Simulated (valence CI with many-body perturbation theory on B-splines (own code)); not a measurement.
Results of a calculation; reference values are marked as such.
A CI+MBPT run for Fm LXXXVI

Method: relativistic CI+MBPT: five valence electrons over a frozen Dirac-Fock core [Ne], radial functions for each j: 11 s, 11 p, 10 d, 8 f, 5 g, 2 h, with the one-electron correlation potential Σ1 (screened to all orders), the two-electron term Σ2, the three-electron term Σ3, Breit, model QED; selected single and double excitations, second order for the rest, scaled by the run's own slope (own B-spline code, finite nucleus).

Command, and the settings that its task file holds:

```sh
python run_cv.py task.json out
```

```
atom Fm  Z=100  mass_number=257  rms_radius_fm=5.8852
core [Ne]
valence 3s2 3p3
avg = 1
basis = M
breit = 1
cap = 32000
capref = 2000
cscale = 1
de = 0.0
dress = 0
eps = 2e-08
extrap = 1
h = 0.27
hh = 1
l2 = 3
lcore = 6
maxit = 60
n2 = 5
natural = 1
nlev = 150
nno = [5, 5, 5, 4, 2, 1]
nroot = 36
nsp = [6, 6, 5, 4, 3, 1]
pt2 = 1
qed = 1
rpa = 1
s1 = 1
s2 = 1
s3 = 1
screen = 1
tol = 2e-05
whole = 1
```

Problem. Roughly how long does this run take on one core of Intel(R) Xeon(R) Platinum 8488C (Sapphire Rapids), and how much memory?

Solution. 2.1 min on 1 thread of Intel(R) Xeon(R) Platinum 8488C (Sapphire Rapids), on a shared host, peak memory 1.1 GiB.

Log. The first blocks belong to the next ion, which gives the ionisation energy. Fields: 2J, parity (1 odd), roots, reference size, generating configurations, candidates as configurations/state functions, variational space P, stored matrix elements, Davidson steps; e2 is the range of second-order energies in hartree. The first line gives the box (bohr), its intervals, the orbitals and the steps of their self-consistent field. Window is the range of levels sought, series limit the energy at which the first omitted orbital would enter, core excitation an estimate of the first excitation out of the core, left out the lowest levels not solved, and shifts from estimates the range by which levels moved from their first estimate, all in cm⁻¹.

```
rmax 2.2 intervals 55 orbitals 83 references ['3s2 3p3', '3s2 3p2 3d', '3s 3p4', '3s2 3p 3d2', '3s 3p3 3d'] scf 3 t 0.9
2J=0 par=0 roots 2 ref 24 generators 6 cand 14044/21833 P 2325/3200 nnz 1.4e+06 it 5
2J=0 par=0 roots 2 ref 24 generators 8 cand 14551/24879 P 4050/5962 nnz 3.4e+06 it 5
   second order: generators 8 cand 12826/22117 e2 -0.00004 -0.00001
reference levels 1202, estimated 491, window 33922752 1/cm; series limit 83324075, core excitation 121465409
2J=3 par=1 roots 29 ref 131 generators 18 cand 47459/459072 P 1447/6400 nnz 4.7e+06 it 8
2J=3 par=1 roots 29 ref 131 generators 30 cand 50094/497665 P 5633/32000 nnz 6.3e+07 it 8
   second order: generators 34 cand 65758/847045 e2 -0.01734 -0.00539
2J=3 par=0 roots 25 ref 146 generators 19 cand 49039/488927 P 1452/6399 nnz 4.6e+06 it 7
2J=3 par=0 roots 25 ref 146 generators 30 cand 50149/497573 P 5863/32000 nnz 6e+07 it 8
   second order: generators 39 cand 65568/824056 e2 -0.02300 -0.00472
2J=5 par=0 roots 21 ref 157 generators 17 cand 48609/583735 P 1351/6465 nnz 4.9e+06 it 6
2J=5 par=0 roots 21 ref 157 generators 24 cand 51223/624165 P 5486/32000 nnz 6.3e+07 it 10
   second order: generators 33 cand 53250/690826 e2 -0.02240 -0.00681
2J=5 par=1 roots 26 ref 132 generators 15 cand 46976/569961 P 1248/6400 nnz 5.3e+06 it 6
2J=5 par=1 roots 26 ref 132 generators 23 cand 51193/624062 P 4849/31997 nnz 6.9e+07 it 8
   second order: generators 33 cand 65900/974113 e2 -0.02005 -0.00844
2J=1 par=1 roots 18 ref 80 generators 17 cand 45813/272317 P 2097/6400 nnz 3.8e+06 it 7
2J=1 par=1 roots 18 ref 80 generators 27 cand 46198/274473 P 7930/31996 nnz 5.4e+07 it 6
   second order: generators 34 cand 64093/508650 e2 -0.00772 -0.00312
2J=1 par=0 roots 16 ref 92 generators 15 cand 43077/253940 P 2124/6397 nnz 3.7e+06 it 9
2J=1 par=0 roots 16 ref 92 generators 28 cand 44710/268727 P 8334/31997 nnz 5.2e+07 it 9
   second order: generators 33 cand 50077/331657 e2 -0.01183 -0.00279
2J=7 par=0 roots 14 ref 123 generators 12 cand 44962/584403 P 1415/6399 nnz 4.8e+06 it 5
2J=7 par=0 roots 14 ref 123 generators 19 cand 45774/622789 P 5294/31987 nnz 6.4e+07 it 9
   second order: generators 28 cand 50938/701145 e2 -0.01801 -0.00776
2J=7 par=1 roots 19 ref 104 generators 13 cand 46516/599249 P 1331/6398 nnz 5.1e+06 it 7
2J=7 par=1 roots 19 ref 104 generators 22 cand 48843/641171 P 5015/31998 nnz 6.8e+07 it 8
   second order: generators 31 cand 69476/1110406 e2 -0.01412 -0.00754
2J=9 par=0 roots 7 ref 82 generators 9 cand 41155/506129 P 1694/6396 nnz 4.3e+06 it 5
...
2J=11 par=1 roots 3 ref 30 generators 10 cand 37747/440759 P 5071/31988 nnz 9e+07 it 5
   second order: generators 16 cand 48313/691432 e2 -0.00355 -0.00230
2J=11 par=0 roots 1 ref 37 generators 2 cand 19759/302243 P 1185/6383 nnz 4.9e+06 it 4
2J=11 par=0 roots 1 ref 37 generators 3 cand 23457/339337 P 3410/32000 nnz 9.4e+07 it 5
   second order: generators 5 cand 29347/393718 e2 -0.00235 -0.00235
2J=13 par=0 roots 1 ref 15 generators 2 cand 17443/218113 P 2043/6389 nnz 4.5e+06 it 4
2J=13 par=0 roots 1 ref 15 generators 3 cand 20022/242822 P 4867/31980 nnz 9.3e+07 it 5
   second order: generators 4 cand 20928/246140 e2 -0.00126 -0.00126
left out: unestimated 49166274, estimated 35844206, shifts from estimates -118 to 208
operators 0.9
```

The Davidson iterations converged.

No measured spectrum was set against this ion. As an estimate, large intervals hold to a few tenths of a per cent, small ones and those within an open d or f shell to about a per cent. Among the levels kept, up to 3500 cm⁻¹ of a level comes from second order outside the variational space, and about a tenth of that is noise between levels of different J, which matters for small intervals.

- Valence energy: -2604.564 hartree
- Ionisation energy: 12396 eV (NIST: 12390 ± 220 eV (theoretical))
- Reference configurations for the orbitals: 3s2 3p3, 3s2 3p2 3d, 3s 3p4, 3s2 3p 3d2, 3s 3p3 3d
- Radial orbitals: 83
- Box radius: 2.191 bohr
- Largest variational space: 32000
- Lowest levels: (3s^2 3p1/2^2 3p3/2) J=3/2 0.00, (3s^2 3p1/2^2 3d3/2) J=3/2 25.00, (3s^2 3p1/2^2 3d5/2) J=5/2 50.43, (3s^2 3p1/2 3p3/2^2) J=3/2 115.83, (3s^2 3p1/2 3p3/2^2) J=5/2 116.96, (3s^2 3p1/2 3p3/2^2) J=1/2 118.68, (3s 3p1/2^2 3p3/2^2) J=5/2 137.20, (3s^2 3p1/2 3p3/2 3d3/2) J=3/2 [a] 139.45, (3s 3p1/2^2 3p3/2^2) J=1/2 140.29, (3s^2 3p1/2 3p3/2 3d3/2) J=5/2 [a] 140.36, (3s^2 3p1/2 3p3/2 3d3/2) J=1/2 [a] 140.92, (3s^2 3p1/2 3p3/2 3d3/2) J=3/2 [b] 141.12, (3s^2 3p1/2 3p3/2 3d3/2) J=7/2 141.57, (3s^2 3p1/2 3p3/2 3d3/2) J=5/2 [b] 145.18 Ry

Levels are named by their leading jj configuration (3d3/2^4 stands for four electrons in 3d with j = 3/2), which in mixed levels can hold well under half, so a name can repeat and another be missing. Letters in brackets count levels of one name in rising energy.
